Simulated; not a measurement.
Reactions of CH₈NPSi (`NC[SiH2]P`).

Isolated molecules relaxed with PBE0-D4/def2-TZVP; ΔE leaves out vibrations. CCSD(T)/CBS is the MP2 limit (def2-TZVPP, def2-QZVPP) plus CCSD(T) − MP2 in def2-TZVPP, frozen cores. This one scheme is used for every species, atoms too. Functionals use def2-TZVPP. No spin–orbit coupling; open shells (•) take unrestricted orbitals. Spin–orbit coupling would lower the free atoms: a little for C, Si. For Se outer-core shells are correlated without core-valence functions, so the limit isn't a true one: a few kJ/mol of doubt a bond, and 10 to 20 or more in all where bonds break to atoms. Scalar relativity is left out up to krypton. One conformer a species, not always the lowest.

```csv
reaction,PBE-D4 (kJ/mol),HF/CBS(def2) (kJ/mol)
`NC[SiH2]P` + HCl → `NC[SiH2]Cl` + PH₃,-71,-101
`NC[SiH2]P` + `CO[SiH2]N` → `N[SiH2]P` + `CO[SiH2]CN`,21,18
`NC[SiH2]P` + HCl → `P[SiH2]Cl` + CH₃NH₂,-101,-123
`NC[SiH2]P` + `[AlH2][SH]` → `NC[S][AlH2]` + `[SiH3]P`,37,41
`NC[SiH2]P` + H–F → `F[SiH2]P` + CH₃NH₂,-127,-171
`NC[SiH2]P` + `C[SeH]` → `C[Se]P` + `NC[SiH3]`,3,-6
`NC[SiH2]P` + CH₃OH → `CO[SiH2]CN` + PH₃,-57,-95
`NC[SiH2]P` → C• + 8 H• + N• + P• + Si•,3904,2750
`NC[SiH2]P` + H₂Se → `P[SiH2][SeH]` + CH₃NH₂,-75,-81
`NC[SiH2]P` + `CC[SiH2]N` → `NC[SiH2]N` + `CC[SiH2]P`,-4,-3
```

(1) Give the CCSD(T)/CBS values in the same order. (Best estimate.)

Largest T1 diagnostic: 0.013, for `[SiH3]P`.

## Answers

(1) Computed: -81, 21, -105, 42, -136, 1, -73, 3861, -77, -4 kJ/mol.

Wall-clock times of runs on species here (2 to 14 atoms): PBE-D4/def2-TZVPP single point (23 runs), 0.2 to 4 s each; PBE0-D4/def2-TZVP vibrational analysis (19 runs), 1.2 s to 3.1 min each. They ran on 2 to 4 threads of various AMD EPYC, Arm Neoverse and Intel Xeon processors (where recorded). Some hosts were shared, and the program was a development build.
